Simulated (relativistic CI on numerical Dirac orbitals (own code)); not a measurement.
Radial Dirac CI calculation of Pb⁶⁹⁺.

Command:

```sh
python run_levels.py task.json out
```

Input:

```
atom Pb  Z=82  charge=69  electrons=13
nucleus A=208  rms_radius_fm=550.1200
hamiltonian dirac-coulomb  breit=on  qed=on  c_scale=1
orbitals kli  potential=per-configuration
slater_scale 1
correlation none
mixing on
grid step=0.0125 r_max=2
scf mixing=0.4 start=green max_iterations=81 tolerance=2e-08 node_fill=0.05
configurations
  [Ne] 3s2 3p
end
```

Output:

```
SCF 1: [Ne] 3s2 3p
 iter      energy (Ha)   residual   last orbital (Ha)
    1    -12038.598271   4.51e+00   -353.69795
    2    -12054.966892   2.69e+00   -329.76219
    3    -12063.864090   4.61e-02   -297.05113
    4    -12063.865697   1.05e-02   -297.04725
    5    -12063.866436   1.65e-04   -296.94349
    6    -12063.866427   2.02e-05   -296.94527
    7    -12063.866428   1.32e-07   -296.94508
    8    -12063.866428   9.45e-09   -296.94508
orbital energies (Ha): 1s -2339.9278  2s -629.3872  2p1/2 -753.9175  2p3/2 -698.8505  3s -278.1596  3p1/2 -310.9345  3p3/2 -296.9451
configuration averages (Ha): Dirac-Coulomb, Breit, QED
  3p                          -12063.866428   11.112915    4.473479
levels: no., configuration, term, J, E (cm-1), weight
   1 3p                     2P*  1/2              0.0  1.00
   2 3p                     2P*  3/2        3018023.1  1.00
lowest total energy -12057.447475 Ha
end: converged
```

Against the reference input this run has: nuclear radius 550.12 fm. The reference run ends at -14891.088425 Ha with Breit and QED terms. The iteration limit was 81 against 150. With a changed speed of light or nuclear radius the levels are not those of the real ion, and the QED model is not rescaled. This setting is bad on purpose; its numbers may not be properties of the ion.
